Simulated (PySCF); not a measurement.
One of the candidates below gave these computed data.

All candidates are C4H13FN2Si2.

| technique | computed result |
| --- | --- |
| NMR, other nuclei | isotropic shieldings of nuclei other than C and H, by class: 234 (1 N), 272 (1 N), 375 (1 F), 391 (1 Si), 409 (1 Si) ppm [GIAO PBE0/pcSseg-1] |
| Dipole | 1.44 D [PBE0/pcSseg-1] |
| 1H NMR | chemical shifts (computed TMS as zero) by class: 5.38 (1 H), 5.33 (1 H), 4.87 (1 H), 4.84 (1 H), 4.76 (1 H), 3.65 (1 H), 3.29 (1 H), 3.24 (1 H), 3.15 (1 H), 1.95 (1 H), 1.91 (1 H), -0.05 (2 H) ppm [GIAO PBE0/pcSseg-1] |
| Rotational structure | rotational constants A, B, C: 2.989, 0.510, 0.495 GHz [GFN2-xTB] |
| 13C NMR | chemical shifts (computed TMS as zero) by class: 96.3 (1 C), 63.0 (1 C), 51.2 (1 C), 39.2 (1 C) ppm [GIAO PBE0/pcSseg-1] |

Gas-phase values; electronic properties from PySCF, density fitting. Levels stand in brackets. Isolated species at its GFN2-xTB geometry (one conformer only). NMR classes are plain means over equivalent atoms (diastereotopic ones count apart unless rotation or inversion swaps them), as if these changed places fast.

Question: Which candidate is it?
A. `C[C@]1([SiH2]CF)CN[SiH2]N1`
B. `N[SiH2][SiH2]N1CC[C@@H](F)C1`
C. `CN(C)[Si@H](N)/C(F)=C\[SiH3]`
D. `C[C@@H]1N[SiH2]N(C)[SiH2][C@H]1F`
E. `F[C@@H]1CN([SiH3])C[C@@H]1N[SiH3]`

Answer: B. It is `N[SiH2][SiH2]N1CC[C@@H](F)C1`. Numbering: `[NH2:1][SiH2:2][SiH2:3][N:4]1[CH2:5][CH2:6][C@@H:7]([F:8])[CH2:9]1`. Its formula, C4H13FN2Si2, gives 1 degree of unsaturation: 1 ring and 0 π bonds in the structure found. 4 carbons fall into 4 classes; from least to most shielded: sp3 C–F carbon [C7] (96.3 ppm), ring sp3 carbon bound to nitrogen [C9] (63.0 ppm), ring sp3 carbon bound to nitrogen [C5] (51.2 ppm), ring CH2 carbon [C6] (39.2 ppm). Hydrogen classes from least to most shielded: 1 H on an sp3 C–F carbon, C7 (5.38 ppm), 1 H on an SiH2 silicon, Si2 (5.33 ppm), 1 H on an SiH2 silicon, Si3 (4.87 ppm), 1 H on an SiH2 silicon, Si3 (4.84 ppm), 1 H on an SiH2 silicon, Si2 (4.76 ppm), 1 H on an sp3 carbon bound to nitrogen, C9 (3.65 ppm), 1 H on an sp3 carbon bound to nitrogen, C9 (3.29 ppm), 1 H on an sp3 carbon bound to nitrogen, C5 (3.24 ppm), 1 H on an sp3 carbon bound to nitrogen, C5 (3.15 ppm), 1 H on a ring CH2 carbon, C6 (1.95 ppm), 1 H on a ring CH2 carbon, C6 (1.91 ppm), 2 H on a silicon-bound nitrogen, N1 (-0.05 ppm). The other shieldings belong to: 234 ppm, silicon-bound nitrogen [N4]; 272 ppm, silicon-bound nitrogen [N1]; 375 ppm, alkyl fluorine [F8]; 391 ppm, SiH2 silicon [Si3]; 409 ppm, SiH2 silicon [Si2]. The optimised geometry has point group C1 and is an asymmetric top.

The others, at the same levels:
- `C[C@@H]1N[SiH2]N(C)[SiH2][C@H]1F` fails: its computed 13C shifts are 91.9 (1 C), 51.1 (1 C), 30.2 (1 C), 24.5 (1 C) ppm, 1H shifts are 5.08 (1 H), 5.04 (1 H), 4.84 (1 H), 4.79 (1 H), 4.03 (1 H), 3.16 (1 H), 2.65 (3 H), 1.37 (3 H), 0.04 (1 H) ppm and rotational constant A is 1.705 GHz (against 2.989 GHz).
- `F[C@@H]1CN([SiH3])C[C@@H]1N[SiH3]` fails: its computed 13C shifts are 97.0 (1 C), 65.8 (1 C), 62.7 (1 C), 61.9 (1 C) ppm, 1H shifts are 4.85 (1 H), 4.81 (3 H), 4.64 (3 H), 3.46 (1 H), 3.22 (1 H), 3.16 (1 H), 2.99 (1 H), 2.90 (1 H), 0.27 (1 H) ppm and rotational constant A is 1.944 GHz (against 2.989 GHz).
- `C[C@]1([SiH2]CF)CN[SiH2]N1` fails: its computed 13C shifts are 78.5 (1 C), 56.2 (1 C), 49.1 (1 C), 28.2 (1 C) ppm, 1H shifts are 5.41 (1 H), 5.37 (1 H), 5.25 (1 H), 5.20 (1 H), 4.37 (1 H), 3.77 (1 H), 3.57 (1 H), 3.29 (1 H), 1.45 (3 H), 0.31 (1 H), -0.15 (1 H) ppm and rotational constant A is 2.049 GHz (against 2.989 GHz).
- `CN(C)[Si@H](N)/C(F)=C\[SiH3]` fails: it has 3 carbon classes against 4; its computed 13C shifts are 187.4 (1 C), 112.8 (1 C), 39.7 (2 C) ppm, 1H shifts are 5.99 (1 H), 5.26 (1 H), 4.17 (3 H), 2.73 (6 H), 0.69 (2 H) ppm and rotational constant A is 1.172 GHz (against 2.989 GHz).

Each candidate is one conformer, not necessarily the lowest. Dipoles, sizes and rotational constants follow the conformer. The torsions of the flexible species, by atom-mapped SMILES:
- `[CH3:1][N:2]([CH3:3])[Si@H:4]([NH2:5])/[C:6]([F:7])=[CH:8]\[SiH3:9]`: C1–N2–Si4–N5 70°, N2–Si4–C6–F7 134°, H–N5–Si4–N2 -157°, H–N5–Si4–N2 58°

The conformers of `N[SiH2][SiH2]N1CC[C@@H](F)C1`, `C[C@@H]1N[SiH2]N(C)[SiH2][C@H]1F`, `F[C@@H]1CN([SiH3])C[C@@H]1N[SiH3]` and `C[C@]1([SiH2]CF)CN[SiH2]N1` aren't listed.

Timing: 5 timed runs behind this (PBE0/pcSseg-1 NMR shielding; inputs of 22 atoms) took 62 to 85 s of wall time each (median 75 s), on one thread of Arm Neoverse N1 or Arm Neoverse V1. The hosts were shared with other jobs.
